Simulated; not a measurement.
Consider the ligand exchange at a B–N bond: `CCNBN` + dimethylamine → `CN(C)BN` + `CCN`.

Isolated molecules relaxed with PBE0-D4/def2-TZVP; ΔE leaves out vibrations. CCSD(T)/CBS is the MP2 limit (def2-TZVPP, def2-QZVPP) plus CCSD(T) − MP2 in def2-TZVPP, frozen cores. DFT in def2-TZVPP. B3LYP here is the variant with VWN-RPA as its local correlation; programs differ in this. One conformer a species, not always the lowest.

Problem. Is it downhill or uphill in electronic energy at CCSD(T)/CBS, and by how much? (An estimate is asked.)

Solution. The program gave: Downhill: ΔE = -0.8 kcal/mol.

Problem. What do these levels give: r2SCAN-D4, B3LYP-D4, CCSD(T)/def2-TZVPP, MP2/def2-QZVPP, SCS-MP2/def2-QZVPP, HF/CBS(def2)? (Best estimate.)

Solution. The calculation gave: r2SCAN-D4 -0.4, B3LYP-D4 -0.3, CCSD(T)/def2-TZVPP -0.8, MP2/def2-QZVPP -1.0, SCS-MP2/def2-QZVPP -0.5, HF/CBS(def2) 1.4 kcal/mol.

Largest T1 diagnostic among the species: 0.011.

In def2-TZVPP, CCSD(T) changes the Hartree–Fock value by −2.2 kcal/mol (the triples alone add −0.4 kcal/mol) and MP2 changes it by −2.4 kcal/mol. The D4 term adds −0.8 kcal/mol with B3LYP and −0.4 kcal/mol with PBE0; it sums over pairs of atoms, weighted by their polarisabilities, and B3LYP, whose exchange is more repulsive, gets the larger term.

Wall times of runs on species here (10 to 14 atoms): PBE0-D4/def2-TZVPP single point (4 runs), 1.2 to 2.9 s each; r2SCAN-D4/def2-TZVPP single point (4 runs), 2 to 4.8 s each; MP2/def2-QZVPP single point (4 runs), 8.5 to 29 s each; CCSD(T)/def2-TZVPP single point (4 runs), 19 s to 3.6 min each. They ran on 2 to 4 threads of Arm Neoverse V2 (where recorded). Some hosts were shared with other jobs. The program was a development build.
